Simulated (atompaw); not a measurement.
**How hard is this actinium (Ac) PAW (atompaw) potential?**

atompaw 4.2.0.5 input, output lines left out:

```
Ac 89
GGA-PBE scalarrelativistic loggrid 2001 logderivrange -5 5 251
7 7 6 5 0 0
7 0 1
7 1 1
6 2 1
5 3 0
0 0 0
c
c
c
c
c
v
v
c
c
c
c
v
v
c
c
c
v
c
v
3
3.00 2.50 2.05 3.00
n
n
y
2.85
n
y
0.6
n
custom polynom vanderbiltortho sinc
bessel
2.95
2.45
3.00
3.00
3.00
2.70
3.00
3.00
```

The pseudo-atom Hamiltonian at the reference potential is diagonalised in spherical Bessel functions j_l(qr) that vanish at 20 bohr, with q² up to the cutoff. All-electron valence levels (Ry): 6s -3.0798, 7s -0.3447, 6p -1.5731, 7p -0.1303, 6d -0.2347, 5f -0.0860.

Q: How do the lowest levels (Ry) of each channel move with the cutoff, and are there ghosts?

A:

| cutoff (Ry) | s #1 | s #2 | s #3 | p #1 | p #2 | p #3 | d #1 | d #2 | f #1 | f #2 | Σ f·Δε (mRy) |
| --- | --- | --- | --- | --- | --- | --- | --- | --- | --- | --- | --- |
| 8 | -3.0791 | -0.3445 | -0.0284 | -1.5721 | -0.1301 | 0.0241 | -0.2342 | 0.0187 | 0.0198 | 0.0728 | 8.2 |
| 10 | -3.0794 | -0.3446 | -0.0284 | -1.5723 | -0.1302 | 0.0241 | -0.2346 | 0.0187 | -0.0661 | 0.0681 | 5.5 |
| 12 | -3.0797 | -0.3446 | -0.0284 | -1.5726 | -0.1302 | 0.0241 | -0.2346 | 0.0187 | -0.0835 | 0.0678 | 3.2 |
| 15 | -3.0797 | -0.3447 | -0.0284 | -1.5730 | -0.1303 | 0.0240 | -0.2347 | 0.0187 | -0.0849 | 0.0678 | 0.5 |
| 18 | -3.0798 | -0.3447 | -0.0284 | -1.5730 | -0.1303 | 0.0240 | -0.2347 | 0.0187 | -0.0852 | 0.0678 | 0.3 |
| 21 | -3.0798 | -0.3447 | -0.0284 | -1.5730 | -0.1303 | 0.0240 | -0.2347 | 0.0187 | -0.0857 | 0.0678 | 0.2 |
| 400 | -3.0798 | -0.3447 | -0.0284 | -1.5731 | -0.1303 | 0.0240 | -0.2347 | 0.0187 | -0.0860 | 0.0678 | 0.0 |

Result: no extra level below or beside the all-electron valence levels (s, p, d, f tested); 10 mRy is reached at 8 Ry and 1 mRy at 15 Ry.

The cutoffs count occupied waves only; the empty 5f level needs 12 Ry at the loose tolerance.

Cost: the atompaw run behind this took 9.8 s of wall time on one thread (processor not recorded).
